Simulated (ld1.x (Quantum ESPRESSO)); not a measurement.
## Pseudopotential generation for thorium (Th): RRKJ, LDA (PZ), fully relativistic.

```json
{
 "Element": "thorium (Th)",
 "Generator": "ld1.x (Quantum ESPRESSO) 7.5",
 "Type": "norm-conserving RRKJ (Kleinman–Bylander form)",
 "Functional": "LDA (PZ)",
 "Relativity": "fully relativistic",
 "Frozen core": "[Xe] 4f14 5d10",
 "Valence charge": "12",
 "Reference configuration": "5f0 6s2 6p6 6d2 7s1 7p0 (charge +1)",
 "Partial waves": "6s (bound): rc 2.55 bohr; 6p (bound): rc 2.55 bohr; 5f (bound, empty): rc 1.55 bohr; 6d (bound): rc 2.80 bohr",
 "Local potential": "the d channel",
 "Core correction": "a·sin(br)/r model core inside 1.55 bohr"
}
```

Open shells are filled in proportion to 2j + 1 (rel_dist='average').

Occupied shells without a wave of their own: 7s. They enter only through the test configuration that unscreens the potential, and ld1.x also counts them in the model core charge.

Poles of the logarithmic derivatives, all-electron (AE) and pseudo (PS). s: poles at -3.7, 2.1 (AE) and -3.7, 0.9 (PS) Ry. p1/2: poles at -2.4, 3.2 (AE) and -2.4, 2.9 (PS) Ry. p3/2: poles at -1.7, 4.1 (AE) and -1.7, 3.1 (PS) Ry. d3/2: poles at 0.3 (AE) and 0.4 (PS) Ry. d5/2: poles at 0.4 (AE) and 0.4 (PS) Ry. f5/2: poles at -0.6, 3.4 (AE) and -0.6, 4.2 (PS) Ry. f7/2: poles at -0.6, 3.5 (AE) and -0.6, 4.3 (PS) Ry. Test radius 3.06 bohr.

* Largest excitation error: -1887 meV (all-electron minus pseudo) for 5f0 6s2 6p6 6d1 7s0 7p0, out of 7 test configurations

A Bessel basis up to 400 Ry misses an occupied level by 0.03 Ry, so cutoffs and ghosts were not judged. The potential misses its own reference levels by up to 1.0 eV. ld1.x takes every shell without a wave as core, so the model core holds the 7s electrons as well and exchange and correlation see them twice. This cancels in the reference configuration, but the file is broken for other ones, and its errors say nothing about a proper core correction.

Cost: the calculation behind this took 3.3 s (wall time) on one thread (processor not recorded).
